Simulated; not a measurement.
Results of a calculation; reference values are marked as such.
Os I, configuration [Xe] 4f14 5d6 6s2. Code: a radial shooting solver on a logarithmic mesh with Libxc functionals. Model: Dirac Kohn-Sham, BLYP, spin-unpolarised, spherical densities, finite nucleus; open shells fill j = l - 1/2 first; Fermi nuclear charge, rms radius 5.4126 fm.

Unscreened Slater integrals over Kohn-Sham orbitals (hartree). Large and small components are both included.

| integral | value |
|---|---|
| F0(5d5/2,5d5/2) | 0.48918 |
| F2(5d5/2,5d5/2) | 0.24477 |
| F4(5d5/2,5d5/2) | 0.15894 |
| F0(5d5/2,6s1/2) | 0.35343 |
| G2(5d5/2,6s1/2) | 0.099274 |
| F0(5d5/2,5d3/2) | 0.50039 |
| F2(5d5/2,5d3/2) | 0.25082 |
| G2(5d5/2,5d3/2) | 0.25050 |
| G4(5d5/2,5d3/2) | 0.16292 |
| F0(5d5/2,5p3/2) | 0.58093 |
| F2(5d5/2,5p3/2) | 0.27361 |
| G1(5d5/2,5p3/2) | 0.32283 |
| G3(5d5/2,5p3/2) | 0.19782 |
| F0(6s1/2,6s1/2) | 0.30092 |
| F0(6s1/2,5d3/2) | 0.35719 |
| G2(6s1/2,5d3/2) | 0.091964 |
| F0(6s1/2,5p3/2) | 0.37913 |
| G1(6s1/2,5p3/2) | 0.028175 |
| F0(5d3/2,5d3/2) | 0.51235 |
| F2(5d3/2,5d3/2) | 0.25781 |
| F0(5d3/2,5p3/2) | 0.59946 |
| F2(5d3/2,5p3/2) | 0.28873 |
| G1(5d3/2,5p3/2) | 0.34773 |
| G3(5d3/2,5p3/2) | 0.21318 |
| F0(5p3/2,5p3/2) | 0.74916 |
| F2(5p3/2,5p3/2) | 0.40271 |

Cost: the run behind this took 0.18 s of wall time on one thread (processor not recorded).
